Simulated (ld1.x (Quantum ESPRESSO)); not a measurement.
**samarium: ultrasoft pseudisation with PBE, scalar-relativistic reference atom.**

```json
{
 "Element": "samarium",
 "Generator": "ld1.x (Quantum ESPRESSO) 7.5",
 "Type": "ultrasoft",
 "Functional": "PBE",
 "Relativity": "scalar-relativistic",
 "Frozen core": "[Kr] 4d10",
 "Valence charge": "16",
 "Reference configuration": "4f6 5s2 5p6 5d0 6s1 6p1",
 "Partial waves": "5s (bound): rcut 1.80, rcutus 2.00 bohr; 6s (bound): rcut 1.80, rcutus 2.00 bohr; 5p (bound): rcut 0.60, rcutus 0.80 bohr; 6p (bound): rcut 0.60, rcutus 0.80 bohr; 5d (bound, empty): rcut 3.50, rcutus 3.70 bohr; 5d channel at 0.15 Ry: rcut 3.50, rcutus 3.70 bohr; 4f (bound): rcut 1.45, rcutus 1.80 bohr; 4f channel at 3.45 Ry: rcut 1.45, rcutus 1.80 bohr",
 "Local potential": "all-electron potential smoothed inside 3.60 bohr (lloc = -1)",
 "Core correction": "a·sin(br)/r model core, default radius (core density twice the valence density)",
 "Augmentation charge": "PSQ, radius 0.60 bohr"
}
```

Q: Does this generation succeed?

A: No. ld1.x (Quantum ESPRESSO) 7.5 stopped with "find_q: problem finding q": no Bessel wave vectors were found that match the logarithmic derivative at the chosen radius.

The calculation behind this lasted 0.15 s of wall time on one thread (processor not recorded).
